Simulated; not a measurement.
Calculated with an electronic-structure code (gas phase, PBE0-D4/def2-TZVP geometries, no zero-point term in ΔE). CCSD(T)/CBS adds triple-zeta CCSD(T) − MP2 to the extrapolated MP2 energy (def2 sets, frozen cores). This one scheme is used for every species. Functionals use def2-TZVPP. B3LYP here is the variant with VWN-RPA as its local correlation; programs differ in this. Each species was taken in one conformer, which may not be the lowest.

`CC(C)BN` + HCl → `CC(C)BCl` + NH₃  (ligand exchange at a B–N bond)

Is it downhill or uphill in electronic energy at CCSD(T)/CBS, and by how much? (An estimate is asked.)

The program gave: Uphill: ΔE = +0.36 eV.

What do these levels give: LDA (SPW92), r2SCAN-D4, r2SCANh-D4, r2SCAN0-D4, PBE, PBE0, B3LYP, BHLYP, HF/def2-SVP, MP2/def2-SVP, HF/def2-TZVPP, MP2/def2-QZVPP? (Best estimate.)

Computed: LDA (SPW92) 0.48, r2SCAN-D4 0.36, r2SCANh-D4 0.36, r2SCAN0-D4 0.37, PBE 0.38, PBE0 0.38, B3LYP 0.42, BHLYP 0.41, HF/def2-SVP 0.40, MP2/def2-SVP 0.45, HF/def2-TZVPP 0.37, MP2/def2-QZVPP 0.34 eV.

Largest T1 diagnostic among the species: 0.010.

At CCSD(T), def2-SVP lies +0.10 eV from the extrapolated value and def2-TZVPP +0.03 eV. Leaving LDA and LC-ωPBE aside and taking each functional with its dispersion term where it has one, the values, not all of them listed here, spread over 0.11 eV, from B97M-V to CAM-B3LYP-D4. LDA lies +0.09 eV from PBE without D4.

Wall times of runs on species here (2 to 15 atoms): LC-wPBE/def2-TZVPP single point, 0.75 s on 2 threads; PBE0-D4/def2-TZVP vibrational analysis (4 runs), 1.5 s to 3.7 min each on 2 to 4 threads. They ran on AMD EPYC 7R13 or Arm Neoverse V1 (where recorded). Some hosts were shared with other jobs. The program was a development build.
